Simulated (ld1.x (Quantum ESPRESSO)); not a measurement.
# Building the RRKJ potential for vanadium (V) (PBEsol, scalar-relativistic).

ld1.x (Quantum ESPRESSO) 7.5 input, shortened:

```
&input
   title='V', zed=23., rel=1, dft='PBESOL', iswitch=3,
   config='[Ar] 3d3 4s2 4p0'
 /
 &inputp
   pseudotype=2, tm=.false., rho0=0.01, lloc=0,
   nlcc=.true., new_core_ps=.true., rcore=0.80
 /
3
4P  2  1   0.00   0.00  3.60  3.60  0.0
3D  3  2   3.00   0.00  1.55  1.55  0.0
4S  1  0   2.00   0.00  3.00  3.00  0.0
 &test
   configts(1)='3d3 4s2 4p0'
 /
```

All-electron outer shells of the reference configuration (PBEsol, scalar-relativistic, ld1.x):

| shell | level (eV) | outermost node (bohr) | outermost maximum (bohr) |
| --- | --- | --- | --- |
| 3s | -70.03 | 0.38 | 0.82 |
| 3p | -43.95 | 0.35 | 0.84 |
| 3d | -5.18 | – | 0.90 |
| 4s | -4.72 | 1.17 | 2.76 |
| 4p | -1.43 | 1.30 | 3.63 |

**Question.** Estimate the cutoffs (Ry, on a coarse ladder) from which the occupation-weighted sum of valence levels, in a spherical-Bessel basis at the reference potential, stays within 10 and 1 mRy of its value at 400 Ry.

**Answer.** 70 Ry and 80 Ry.

**Question.** Does the potential have ghost states?

**Answer.** No extra level below or beside the all-electron valence levels (p, d, s, f tested).

**Question.** Which valence shell sets the plane-wave cutoff?

**Answer.** 3d: its level needs 70 Ry to come within 1 mRy, against 12 Ry for 4s.

**Question.** Tests: 3d3 4s1 4p0; 3d3 4s0 4p0; 3d2 4s0 4p0; 3d3 4s1 4p1; 3d1 4s0 4p0; 3d3.5 4s1.5 4p0; 3d3 4s1.5 4p0. Which has the largest error in its energy relative to the reference configuration, and how large is it?

**Answer.** 3d1 4s0 4p0, with -2226 meV (all-electron minus pseudo) on +96.63 eV.

Timing: the calculation behind this took 2.4 s of wall time on one thread (processor not recorded).
